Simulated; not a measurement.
All-electron atom: Th2+ in [Rn] 5f1 7s1 (not the ground configuration).

Method: scalar-relativistic Kohn-Sham, LDA (Slater exchange, VWN5 correlation), spin-polarised, spherical densities, point nucleus; open shells are filled with parallel spins first (spin-orbit coupling, left out, can overturn this in heavy ions); computed with a radial shooting solver on a logarithmic mesh with Libxc functionals.

Energy parts (eV):
total: -719295.99
kinetic: 839198.09
electron-nucleus: -1814282.87
Hartree: 267763.11
exchange-correlation: -11974.33

Orbitals (lengths in bohr, moments of r in powers of bohr; r(max) is where P^2 peaks):
| orbital | occ. | eigenvalue (eV) | <1/r> | r(max) | <r> | <r^4> |
|---|---|---|---|---|---|---|
| 1s up | 1 | -109991.8 | 118.2 | 0.008444 | 0.01409 | 2.197e-07 |
| 1s down | 1 | -109991.8 | 118.2 | 0.008444 | 0.01409 | 2.197e-07 |
| 2s up | 1 | -20405.67 | 27.83 | 0.04994 | 0.05921 | 0.00003043 |
| 2s down | 1 | -20405.66 | 27.83 | 0.04994 | 0.05921 | 0.00003043 |
| 2p up | 3 | -17076.33 | 23.48 | 0.04244 | 0.05488 | 0.00002717 |
| 2p down | 3 | -17076.32 | 23.48 | 0.04244 | 0.05488 | 0.00002717 |
| 3s up | 1 | -5121.289 | 10.27 | 0.1412 | 0.1528 | 0.001077 |
| 3s down | 1 | -5121.217 | 10.27 | 0.1412 | 0.1528 | 0.001077 |
| 3p up | 3 | -4192.323 | 9.041 | 0.1435 | 0.1566 | 0.001266 |
| 3p down | 3 | -4192.249 | 9.041 | 0.1435 | 0.1566 | 0.001266 |
| 3d up | 5 | -3360.117 | 8.412 | 0.1171 | 0.1422 | 0.0009749 |
| 3d down | 5 | -3360.057 | 8.412 | 0.1171 | 0.1422 | 0.0009748 |
| 4s up | 1 | -1294.188 | 4.473 | 0.3149 | 0.3318 | 0.02210 |
| 4s down | 1 | -1294.128 | 4.473 | 0.3149 | 0.3318 | 0.02210 |
| 4p up | 3 | -990.5630 | 3.952 | 0.3357 | 0.3567 | 0.03049 |
| 4p down | 3 | -990.5066 | 3.952 | 0.3357 | 0.3567 | 0.03048 |
| 4d up | 5 | -676.3237 | 3.569 | 0.3392 | 0.3709 | 0.03871 |
| 4d down | 5 | -676.2627 | 3.569 | 0.3392 | 0.3709 | 0.03871 |
| 4f up | 7 | -339.6103 | 3.221 | 0.2959 | 0.3703 | 0.04692 |
| 4f down | 7 | -339.5279 | 3.221 | 0.2959 | 0.3703 | 0.04688 |
| 5s up | 1 | -293.4207 | 1.999 | 0.6591 | 0.6972 | 0.4150 |
| 5s down | 1 | -293.1552 | 2.000 | 0.6590 | 0.6969 | 0.4143 |
| 5p up | 3 | -200.7381 | 1.725 | 0.7327 | 0.7859 | 0.6892 |
| 5p down | 3 | -200.3863 | 1.726 | 0.7324 | 0.7854 | 0.6874 |
| 5d up | 5 | -101.4615 | 1.415 | 0.8359 | 0.9330 | 1.491 |
| 5d down | 5 | -100.9982 | 1.417 | 0.8353 | 0.9322 | 1.486 |
| 5f up | 1 | -15.6353 | 0.8227 | 1.171 | 1.627 | 23.13 |
| 5f down | 0 | -15.0214 | 0.8263 | 1.169 | 1.618 | 22.51 |
| 6s up | 1 | -58.0470 | 0.8511 | 1.416 | 1.544 | 10.11 |
| 6s down | 1 | -57.4516 | 0.8509 | 1.417 | 1.543 | 10.09 |
| 6p up | 3 | -35.7951 | 0.6830 | 1.689 | 1.888 | 23.57 |
| 6p down | 3 | -35.1989 | 0.6840 | 1.689 | 1.884 | 23.27 |
| 7s up | 1 | -15.7187 | 0.3538 | 3.293 | 3.568 | 278.8 |
| 7s down | 0 | -14.8661 | 0.3515 | 3.291 | 3.600 | 294.0 |

The highest occupied level is 5f up at -15.635 eV. Spin moment in Bohr magnetons: 2. Summed over all electrons, <r^2> = 67.21 bohr^2, which gives a Langevin (diamagnetic) susceptibility term of -53.2 x 10^-6 cm^3/mol. The density falls to 0.001 e/bohr^3 at r = 4.48 bohr.

The run behind this took 0.36 s of wall time on one thread (processor not recorded).
